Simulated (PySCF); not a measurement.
Isomers of C5H9ClSSi, mass 163.988 u with the commonest isotopes. The calculation used CAM-B3LYP/def2-SVPD in PySCF (dipole) on a GFN2-xTB geometry, gas phase. One conformer each, none proved a minimum here; rigid rotors.

Question: Order these by radius of gyration √(Σ m r²/M), largest first.
A. `[CH2:1]=[C:2]([Cl:3])[C@@H:4]1[CH2:5][C@@H:6]1[S:7][SiH3:8]` with C1–C2–C4–C5 23°, C5–C6–S7–Si8 -151°
B. `[CH2:1]=[C:2]([Cl:3])[C@@H:4]1[CH2:5][C@H:6]1[S:7][SiH3:8]` with C1–C2–C4–C5 -147°, C5–C6–S7–Si8 -81°
C. `[CH3:1][S:2][C:3]1=[CH:4][Si@@:5]([CH3:6])([Cl:7])[CH2:8]1` with C1–S2–C3–C4 1°
D. `[CH2:1]=[CH:2]/[CH:3]=[C:4](/[CH3:5])[S:6][SiH2:7][Cl:8]` with C1–C2–C3–C4 -176°, C3–C4–S6–Si7 81°, C4–S6–Si7–Cl8 56°

Answer: B (2.558 Å), C (2.473 Å), D (2.311 Å), A (2.245 Å).

Question: Order these by rotational constant B, smallest first.
A. `[CH2:1]=[C:2]([Cl:3])[C@@H:4]1[CH2:5][C@@H:6]1[S:7][SiH3:8]` with C1–C2–C4–C5 23°, C5–C6–S7–Si8 -151°
B. `[CH2:1]=[C:2]([Cl:3])[C@@H:4]1[CH2:5][C@H:6]1[S:7][SiH3:8]` with C1–C2–C4–C5 -147°, C5–C6–S7–Si8 -81°
C. `[CH2:1]=[CH:2]/[CH:3]=[C:4](/[CH3:5])[S:6][SiH2:7][Cl:8]` with C1–C2–C3–C4 -176°, C3–C4–S6–Si7 81°, C4–S6–Si7–Cl8 56°
D. `[CH3:1][S:2][C:3]1=[CH:4][Si@@:5]([CH3:6])([Cl:7])[CH2:8]1` with C1–S2–C3–C4 1°

Answer: B (540.9 MHz), D (573.1 MHz), C (734.0 MHz), A (850.1 MHz).

Question: Order these by dipole moment, smallest first.
A. `[CH2:1]=[C:2]([Cl:3])[C@@H:4]1[CH2:5][C@H:6]1[S:7][SiH3:8]` with C1–C2–C4–C5 -147°, C5–C6–S7–Si8 -81°
B. `[CH2:1]=[C:2]([Cl:3])[C@@H:4]1[CH2:5][C@@H:6]1[S:7][SiH3:8]` with C1–C2–C4–C5 23°, C5–C6–S7–Si8 -151°
C. `[CH3:1][S:2][C:3]1=[CH:4][Si@@:5]([CH3:6])([Cl:7])[CH2:8]1` with C1–S2–C3–C4 1°

Answer: A (0.97 D), B (1.13 D), C (2.09 D).

| SMILES | point group | Ia (u·Å²) | Ib (u·Å²) | Ic (u·Å²) | κ | μa (D) | μb (D) | μc (D) |
| --- | --- | --- | --- | --- | --- | --- | --- | --- |
| C=C(Cl)[C@@H]1C[C@H]1S[SiH3] | C1 | 184.28 | 934.31 | 1027.13 | -0.96 | 0.28 | 0.11 | 0.93 |
| C=C/C=C(/C)S[SiH2]Cl | C1 | 315.12 | 688.55 | 748.49 | -0.87 | 0.73 | 0.32 | 0.64 |
| C=C(Cl)[C@@H]1C[C@@H]1S[SiH3] | C1 | 313.76 | 594.46 | 745.40 | -0.63 | 0.56 | 0.65 | 0.74 |
| CSC1=C[Si@@](C)(Cl)C1 | C1 | 200.06 | 881.76 | 924.22 | -0.97 | 1.02 | 1.41 | 1.16 |

Timing: 4 timed runs behind this (TDDFT CAM-B3LYP/def2-SVPD; inputs of 17 atoms) took 2.3 to 2.5 min of wall time each, on one thread of Arm Neoverse N1. The hosts were shared, so the times are rough.
